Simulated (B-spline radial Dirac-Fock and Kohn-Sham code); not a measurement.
**X-ray scattering factor of Fr⁸⁴⁺**

System: the Fr⁸⁴⁺ ion in the configuration [He] 2s1.

Model: relativistic Hartree-Fock (Dirac-Fock) wave functions, averaged over the configuration. Program: a radial B-spline solver. f₀ is the Fourier transform of the spherical electron density, S the Waller-Hartree incoherent function, and s = sin θ/λ.

| s (Å⁻¹) | f₀ | S |
| --- | --- | --- |
| 0 | 3.000 | 0.000 |
| 0.05 | 3.000 | 0.000 |
| 0.1 | 3.000 | 0.001 |
| 0.15 | 2.999 | 0.002 |
| 0.2 | 2.999 | 0.003 |
| 0.25 | 2.998 | 0.004 |
| 0.3 | 2.997 | 0.006 |
| 0.35 | 2.996 | 0.009 |
| 0.4 | 2.994 | 0.011 |
| 0.45 | 2.993 | 0.014 |
| 0.5 | 2.991 | 0.017 |
| 0.6 | 2.987 | 0.025 |
| 0.7 | 2.983 | 0.034 |
| 0.8 | 2.978 | 0.044 |
| 0.9 | 2.972 | 0.056 |
| 1 | 2.965 | 0.068 |
| 1.1 | 2.958 | 0.082 |
| 1.2 | 2.950 | 0.097 |
| 1.4 | 2.933 | 0.131 |
| 1.6 | 2.913 | 0.168 |
| 1.8 | 2.891 | 0.209 |
| 2 | 2.867 | 0.252 |
| 2.5 | 2.798 | 0.372 |
| 3 | 2.720 | 0.500 |
| 3.5 | 2.635 | 0.630 |
| 4 | 2.545 | 0.756 |
| 5 | 2.362 | 0.982 |
| 6 | 2.186 | 1.166 |

f₀ starts at the number of electrons, 3. The sum of ⟨r²⟩ over the electrons is 0.004771 bohr².

Values without a named source are computed, but for edge energies of neutral atoms, which are taken from tables.
